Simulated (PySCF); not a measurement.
Several orderings of computed values.

Each SMILES stands for a single optimised conformer of the isolated species, non-relativistic unless stated; the electronic structure was computed with PySCF and density fitting.

The conformers computed, where there is a choice (atom-mapped SMILES and torsion angles):
- `[F:1][C:2]([F:3])=[C:4]([F:5])[C@@H:6]1[CH+:7][CH:8]=[CH:9][CH2:10]1`: C2–C4–C6–C7 -115°
- `[CH3:1][CH:2]([CH3:3])[SiH:4]([PH2:5])[PH2:6]`: C1–C2–Si4–P5 57°, H–P5–Si4–C2 171°, H–P5–Si4–C2 -96°, H–P6–Si4–C2 -69°, H–P6–Si4–C2 24°
- `[F:1][SiH2:2][CH2:3]/[CH:4]=[CH:5]\[Cl:6]`: F1–Si2–C3–C4 62°, Si2–C3–C4–C5 93°
- `[CH3:1][CH2:2][C:3](=[O:4])[O:5][CH2:6][SiH3:7]`: C1–C2–C3–O4 -37°, C2–C3–O5–C6 178°, C3–O5–C6–Si7 3°
- `[F:1][C:2]([F:3])([F:4])[CH:5]=[C:6]1[CH2:7][CH2:8][CH2:9]1`: F1–C2–C5–C6 21°
- `[O:1]=[C:2]([F:3])[C@@:4]1([F:5])[CH2:6][CH2:7][C@H:8]1[F:9]`: O1–C2–C4–F5 -156°
- `[CH2:1]=[CH:2][n:3]1[cH:4][cH:5][n:6][n:7]1`: C1–C2–N3–C4 180°
- `[CH2:1]=[CH:2]/[C:3](=[CH:4]/[CH3:5])[CH:6]([Cl:7])[Cl:8]`: C1–C2–C3–C4 175°, C2–C3–C6–Cl7 -124°
- `[F:1][C:2]([F:3])=[C:4]([F:5])[C@@H:6]1[CH2:7][CH2:8][O:9]1`: C2–C4–C6–C7 60°
- `[CH2:1]=[CH:2][O:3][C:4](=[CH2:5])[C:6]([F:7])([F:8])[F:9]`: C1–C2–O3–C4 -162°, C2–O3–C4–C5 17°, O3–C4–C6–F7 59°
- `[F:1][C:2]([F:3])([F:4])[C@H:5]1[CH:6]=[CH:7][O:8][CH2:9]1`: F1–C2–C5–C6 -56°
- `[CH2:1]=[CH:2][n:3]1[n:4][cH:5][cH:6][n:7]1`: C1–C2–N3–N4 180°

Question: Rank by HOMO–LUMO gap, lowest first (PBE0/def2-SVPD at GFN2-xTB geometries).
A. `CCC(=O)OC[SiH3]`
B. `F[SiH2]C/C=C\Cl`
C. `[SiH](P)(C(C)C)P`
D. `FC(F)=C(F)[C@@H]1[CH+]C=CC1`

Answer: D (2.63 eV), B (6.82 eV), C (7.30 eV), A (7.70 eV).

Give the two extremes of that set in kcal/mol.

`FC(F)=C(F)[C@@H]1[CH+]C=CC1`: 61 kcal/mol; `CCC(=O)OC[SiH3]`: 178 kcal/mol.

Question: Rank by lowest singlet excitation, highest first (TDDFT PBE0/def2-SVPD at GFN2-xTB geometries).
A. `O=C(F)[C@@]1(F)CC[C@H]1F`
B. `FC(F)(F)C=C1CCC1`
C. `CCC(=O)OC[SiH3]`
D. `FC(F)=C(F)[C@@H]1[CH+]C=CC1`
E. `C=C/C(=C/C)C(Cl)Cl`
F. `C=Cn1ccnn1`

Answer: B (6.70 eV), C (5.97 eV), A (5.82 eV), E (5.22 eV), F (4.92 eV), D (1.59 eV).

Question: Rank by lowest triplet excitation (Tamm–Dancoff), highest first (TDA PBE0/def2-SVPD at GFN2-xTB geometries).
A. `FC(F)=C(F)[C@@H]1CCO1`
B. `FC(F)(C(=C)OC=C)F`
C. `P[SiH](C(C)C)P`
D. `O=C(F)[C@@]1(F)CC[C@H]1F`

Answer: C (5.44 eV), D (5.20 eV), A (4.23 eV), B (3.90 eV).

Question: Rank by electronic spatial extent ⟨r²⟩ about the centre of nuclear charge, lowest first (PBE0/def2-SVPD at GFN2-xTB geometries).
A. `CCC(=O)OC[SiH3]`
B. `F[SiH2]C/C=C\Cl`
C. `C1=C[C@@H](CO1)C(F)(F)F`
D. `C=COC(=C)C(F)(F)F`
E. `O=C(F)[C@@]1(F)CC[C@H]1F`
F. `C=C/C(=C/C)C(Cl)Cl`
G. `CC(C)[SiH](P)P`

Answer: E (994 bohr²), C (1041 bohr²), B (1140 bohr²), A (1163 bohr²), D (1279 bohr²), G (1345 bohr²), F (1406 bohr²).

Question: Rank by static isotropic polarisability, highest first (PBE0/def2-SVPD at GFN2-xTB geometries).
A. `O=C(F)[C@@]1(F)CC[C@H]1F`
B. `F[SiH2]C/C=C\Cl`
C. `C(C)C(=O)OC[SiH3]`
D. `C=C/C(=C/C)C(Cl)Cl`

Answer: D (104.3 au), C (82.8 au), B (75.7 au), A (59.9 au).

By how much do the two ends of that ranking differ?

By 44.4 au, between `C=C/C(=C/C)C(Cl)Cl` and `O=C(F)[C@@]1(F)CC[C@H]1F`.

Question: Rank by smallest rotational constant, highest first (GFN2-xTB).
A. `O=C(F)[C@@]1(F)CC[C@H]1F`
B. `FC(F)=C(F)[C@@H]1[CH+]C=CC1`
C. `C=C/C(=C/C)C(Cl)Cl`
D. `FC(F)(F)[C@H]1C=COC1`
E. `C=Cn1nccn1`
F. `CC(C)[SiH](P)P`
G. `C=COC(=C)C(F)(F)F`

Answer: E (1.814 GHz), A (1.372 GHz), D (1.129 GHz), C (1.008 GHz), F (0.953 GHz), G (0.891 GHz), B (0.729 GHz).

Time and hardware: 12 timed runs behind this (inputs of 12 to 18 atoms) took 23 s to 2.1 min of wall time each (median 60 s), on one thread of various Arm Neoverse and Intel Xeon processors (where recorded). Some hosts were shared with other jobs, which can slow a run.
